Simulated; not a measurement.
The numbers below are computed, except where a source is named.
All-electron atom: Yb II in [Xe] 4f14 6p1 (not the ground configuration).

Code: a radial shooting solver on a logarithmic mesh with Libxc functionals. Model: scalar-relativistic Kohn-Sham, HCTH/407, spin-polarised, spherical densities, finite nucleus; open shells are filled with parallel spins first (spin-orbit coupling, left out, can overturn this in heavy ions); Fermi nuclear charge, rms radius 5.3108 fm.

Energy parts (Ry):
total: -28132.3337
kinetic: 30644.9686
electron-nucleus: -69199.1707
Hartree: 11024.6242
exchange-correlation: -602.7558

Orbitals (lengths in bohr, moments of r in powers of bohr):
orbital  occ.  eigenvalue (Ry)      <r^2>   <1/r>
1s up       1        -4499.524  0.0005304   80.57
1s down     1        -4499.523  0.0005304   80.57
2s up       1        -763.5728   0.008213   18.79
2s down     1        -763.5724   0.008213   18.79
2p up       3        -673.4703   0.006712   17.26
2p down     3        -673.4698   0.006712   17.26
3s up       1        -172.6706    0.05367   6.947
3s down     1        -172.6697    0.05367   6.947
3p up       3        -145.4842    0.05414   6.469
3p down     3        -145.4832    0.05414   6.469
3d up       5        -112.3528    0.04500   6.129
3d down     5        -112.3519    0.04500   6.129
4s up       1        -34.47877     0.2687   2.937
4s down     1        -34.47698     0.2687   2.937
4p up       3        -25.54527     0.3053   2.680
4p down     3        -25.54347     0.3053   2.680
4d up       5        -13.77182     0.3634   2.370
4d down     5        -13.76982     0.3633   2.370
5s up       1         -4.68351      1.636   1.100
5s down     1         -4.67949      1.638   1.099
5p up       3         -2.65116      2.343  0.9083
5p down     3         -2.65063      2.371  0.9055
4f up       7         -0.88650     0.8176   1.747
4f down     7         -0.88482     0.8294   1.744
6p up       1         -0.48041      23.95  0.2637

The highest occupied level is 6p up at -6.536 eV. The electron density at the nucleus is 1.084e+06 e/bohr^3 (large components only).

Empty levels of this run are not shown, since the potential may be unsettled where no density lies.

Time and hardware: the run behind this took 0.63 s on one thread (processor not recorded).
